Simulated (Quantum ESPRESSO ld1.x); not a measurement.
All-electron atom: Rn2+ in [Hg] 6p4. All-electron calculation, scalar-relativistic Kohn-Sham, LDA (Slater exchange, Perdew-Wang correlation), spin-polarised, spherical densities, point nucleus; open shells are filled with parallel spins first. Program: ld1.x of Quantum ESPRESSO 7.5.

Unscreened Slater integrals over Kohn-Sham orbitals (cm^-1). They are taken over the spin-up orbitals.

F0(6p,6p): 88357
F2(6p,6p): 48437
F0(6p,6s): 96723
G1(6p,6s): 60426
F0(6p,5d): 107980
F2(6p,5d): 35310
G1(6p,5d): 12045
G3(6p,5d): 10859
F0(6p,5p): 110710
F2(6p,5p): 28603
G0(6p,5p): 4912.9
G2(6p,5p): 6707.0
F0(6s,6s): 109370
F0(6s,5d): 128960
G2(6s,5d): 24775
F0(6s,5p): 133530
G1(6s,5p): 11036
F0(5d,5d): 183850
F2(5d,5d): 96975
F4(5d,5d): 65413
F0(5d,5p): 201450
F2(5d,5p): 103720
G1(5d,5p): 128000
G3(5d,5p): 80189
F0(5p,5p): 226500
F2(5p,5p): 122210

Derived for the open shells (J is the average intra-shell exchange parameter used in DFT+U). 6p: J = F2/5 = 9687 cm^-1.

Timing: the run behind this needed 0.96 s on one thread (processor not recorded).
